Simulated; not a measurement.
Isolated molecules relaxed with PBE0-D4/def2-TZVP; ΔE leaves out vibrations. CBS: MP2 limit from def2 TZ/QZ plus the TZ coupled-cluster correction, frozen cores. This one scheme is used for every species. DFT in def2-TZVPP. B3LYP here is the variant with VWN-RPA as its local correlation; programs differ in this. def2 core potentials past Kr. For Te outer-core shells are correlated without core-valence functions, which leaves a few kJ/mol of doubt a bond. One conformer a species, not always the lowest.

Reaction (cleavage of the Si–B bond): `C[SiH2]BO` + `OB(O)[TeH]` → `C[SiH2][Te]B(O)O` + `BO`

```json
{"level": "ωB97X-V", "ΔE (kcal/mol)": "-22.0", "difference from CCSD(T)/CBS": "1.8"}
{"level": "ωB97M-V", "ΔE (kcal/mol)": "-23.1", "difference from CCSD(T)/CBS": "0.7"}
{"level": "B3LYP", "ΔE (kcal/mol)": "-20.6", "difference from CCSD(T)/CBS": "3.2"}
{"level": "CCSD/def2-TZVPP", "ΔE (kcal/mol)": "-22.2", "difference from CCSD(T)/CBS": "1.6"}
{"level": "CCSD(T)/def2-TZVPP", "ΔE (kcal/mol)": "-22.4", "difference from CCSD(T)/CBS": "1.4"}
{"level": "MP2/def2-QZVPP", "ΔE (kcal/mol)": "-27.0", "difference from CCSD(T)/CBS": "-3.2"}
{"level": "SCS-MP2/def2-QZVPP", "ΔE (kcal/mol)": "-25.4", "difference from CCSD(T)/CBS": "-1.6"}
{"level": "HF/CBS(def2)", "ΔE (kcal/mol)": "-23.4", "difference from CCSD(T)/CBS": "0.4"}
{"level": "MP2/CBS(def2)", "ΔE (kcal/mol)": "-27.6", "difference from CCSD(T)/CBS": "-3.8"}
{"level": "CCSD/CBS(def2)", "ΔE (kcal/mol)": "-23.6", "difference from CCSD(T)/CBS": "0.2"}
{"level": "CCSD(T)/CBS", "ΔE (kcal/mol)": "-23.8", "difference from CCSD(T)/CBS": "0"}
```

Largest T1 diagnostic among the species: 0.014.

From PBE to PBE0 (25 % exact exchange), in def2-TZVPP and without D4, ΔE moves by −1.5 kcal/mol. The D4 term adds −1.8 kcal/mol with B3LYP and −1.0 kcal/mol with PBE0; it sums over pairs of atoms, weighted by their polarisabilities, and B3LYP, whose exchange is more repulsive, gets the larger term.

CCSD(T)/CBS has its own doubt, a few kJ/mol and more with outer-core shells, so smaller differences from it don't rank the levels.

Wall times of runs on species here (5 to 13 atoms): PBE0-D4/def2-TZVPP single point (4 runs), 0.65 to 3.7 s each on 2 threads, plus one NVIDIA H100 GPU for one of the runs; B97M-V/def2-TZVPP single point (3 runs), 2.5 to 13 s each on 2 threads; PBE0-D4/def2-TZVP relaxation (4 runs), 3.9 to 52 s each on 2 threads, plus one NVIDIA H100 GPU for one of the runs; PBE0-D4/def2-TZVP vibrational analysis (3 runs), 13 s to 2.9 min each on 2 threads. They ran on AMD EPYC 7R13 or Arm Neoverse V1 (where recorded). Some hosts and some GPUs were shared, and the program was a development build.
